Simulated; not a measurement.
## From B to Ga: the atomisation energy (no zero-point term)

One atom is swapped for its congeners: C2H9BN2 `CCB(N)N`; C2H9AlN2 `C[CH2][Al]([NH2])[NH2]`; C2H9GaN2 `C[CH2][Ga]([NH2])[NH2]`. All are singlets with charge 0.

Shapes, held fixed at every level: PBE0-D4/def2-TZVP. Programs: an electronic-structure code. Values in eV.

| level | C2H9BN2 | C2H9AlN2 | C2H9GaN2 |
| --- | --- | --- | --- |
| HF/def2-SVP | 42.04 | 38.35 | 36.56 |
| HF/def2-TZVPP | 41.51 | 38.19 | 36.35 |
| SPW92/def2-TZVPP | 64.28 | 59.86 | 58.38 |
| r2SCAN-D4/def2-TZVPP | 56.52 | 52.86 | 51.11 |
| B3LYP-D4/def2-TZVPP | 56.86 | 53.14 | 51.27 |
| r2SCAN0-D4/def2-TZVPP | 55.88 | 52.20 | 50.45 |
| MP2/def2-TZVPP | 55.62 | 52.05 | 50.57 |

At MP2/def2-TZVPP the atomisation energy falls at every step, from 55.62 to 50.57 eV. Every level shows the same order. Relativity is left out for Ga unless named. Correlated rows may include outer-core shells of Ga, which these sets cover unevenly. Spin-orbit coupling, which grows down the group, is left out (summed over each molecule's free atoms 0.01, 0.02, 0.08 eV).

Timing: 18 timed runs behind this (inputs of 14 atoms) took 1.1 s to 2.4 min of wall time each (median 4.3 s), on 4 threads of Arm Neoverse V2 (where recorded). Some hosts were shared, so the times are rough. The program was a development build.
